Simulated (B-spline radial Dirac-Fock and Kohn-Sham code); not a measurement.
## How the binding energies of Bh¹⁰⁵⁺ add up

System: bohrium as Bh¹⁰⁵⁺ in the configuration 1s2 (predicted ground configuration); nuclear rms radius 5.9733 fm (A = 270).

The run's input, task.json:

```json
{"items": [{
  "Z": 107,
  "q": 105,
  "cfg": [[1, 0, 2]],
  "A": 270,
  "rrms": 5.9733,
  "do": ["binding"]
}]}
```

Run with: `python xray_run.py task.json out`

The computed values come from a radial finite-basis atomic code: Dirac-Fock (average of configuration) total-energy differences with a finite nucleus, the Breit interaction including its frequency dependence, and self-energy and vacuum-polarisation corrections. No correlation. Energies are counted from the vacuum level.

All terms are in eV, carry their sign (relaxation lowers the binding energy) and add up to the binding energy; ⟨r⟩ is the mean radius of the orbital in the initial state.

```
subshell  −ε (Koopmans)  relaxation    Breit  self-energy  vacuum polarisation  binding energy  ⟨r⟩ (bohr)
  K (1s)       188284.4       -3.25  -562.85      -671.37               215.31        187262.2       0.011
```

For the deepest level, K (1s), the Breit terms make up -0.301 % of the binding energy, QED -0.244 % and orbital relaxation -0.002 %.

Going to the tabulated ground configuration of the next ion removes an electron from K (1s), computed at 187262.2 eV. NIST lists 187260 ± 12 eV as the ionisation energy of this species (theoretical), -2.24 eV from the computed value, within the stated uncertainty.
